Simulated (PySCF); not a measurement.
H$_{2}$Cl$_{2}$Si (SMILES Cl[SiH2]Cl), singlet, geometry from GFN2-xTB; CCSD/6-31G (PySCF).

Starting point, a job that works:

PySCF was given this input:
```python
from pyscf import gto, scf, cc

mol = gto.M(
    atom='''
Si   -0.02936543   -0.75380550    0.03346055
Cl    1.65605635    0.34030246    0.02683298
Cl   -1.62471822    0.46414191   -0.06254134
H    -0.09164621   -1.50633088    1.27695919
H    -0.02998600   -1.61594636   -1.13836493
''',
    basis='6-31g',
    verbose=4,
)

mf = scf.RHF(mol)
mf.kernel()

mycc = cc.CCSD(mf)
mycc.kernel()
print('E(CCSD) = %.10f' % mycc.e_tot)
mf.analyze()
```

It converges to -1209.17638 Eh.

Edit:
```diff
 mycc = cc.CCSD(mf)
+mycc.max_cycle = 3
 mycc.kernel()
```

### Question
What happens when this is run?

### Answer
mycc.max_cycle is too small. The run doesn't converge: `CCSD not converged`.

Edit:
```diff
 mf = scf.RHF(mol)
-mf.kernel()
```

### Question
What happens when this is run?

### Answer
The SCF wasn't run ahead of the correlated step. The program accepts it and gives the same energy as the correct input, -1209.17638 Eh, so here the slip does no harm.

Edit:
```diff
+H    -0.02998600   -1.61594636   -1.13836493
```

### Question
What does the program do after this edit?

### Answer
The line of atom 5 was pasted twice. The program stops before any SCF cycle: `RuntimeError: Electron number 51 and spin 0 are not consistent`.

Edit:
```diff
     basis='6-31g',
+    unit='Bohr',
 )
```

### Question
What happens when this is run?

### Answer
unit='Bohr' was typed over coordinates in ångström. The run ends without an error, but with the wrong result: -1202.57097 Eh against -1209.17638 Eh for the correct input (6.61 Eh). Signs: nuclear repulsion 368.54 Eh in place of 195.02 Eh.
